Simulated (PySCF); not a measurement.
C3H7, charge +1, singlet, geometry from GFN2-xTB (a state made from the parent by changing its charge).

Here is a job for PySCF.
```python
from pyscf import gto, scf, dft

mol = gto.Mole()
mol.atom = '''
    C     1.24701992    0.22197963    0.19072894
    C     0.03215475   -0.27921982   -0.35640899
    C    -1.27506950    0.02159251    0.12017772
    H     1.91425546   -0.61745011    0.44033137
    H     1.12260656    0.88662236    1.04259355
    H     1.83835994    0.70493350   -0.60250462
    H     0.10928443   -0.94898519   -1.21132822
    H    -1.81431902   -0.91369587    0.33603075
    H    -1.89021454    0.40868774   -0.70680523
    H    -1.30460378    0.69377365    0.97469641
'''
mol.basis = '6-31g**'
mol.charge = 1
mol.verbose = 5
mol.build()

mf = dft.RKS(mol)
mf.xc = 'b3lyp'
mf.kernel()
```

Q: What does this run give for the HOMO energy, HOMO-LUMO gap, Mulliken (on the basis functions themselves) charges in atom order, total energy, number of basis functions, nuclear repulsion energy?

A: 
```yaml
HOMO energy: -16.51 eV
HOMO-LUMO gap: 6.96 eV
Mulliken (on the basis functions themselves) charges in atom order: C1 -0.41, C2 0.16, C3 -0.41, H4 0.25, H5 0.21, H6 0.25, H7 0.24, H8 0.25, H9 0.25, H10 0.21
total_energy: -118.2190 Eh
number_of_basis_functions: 77
nuclear_repulsion_energy: 77.2459 Eh
```
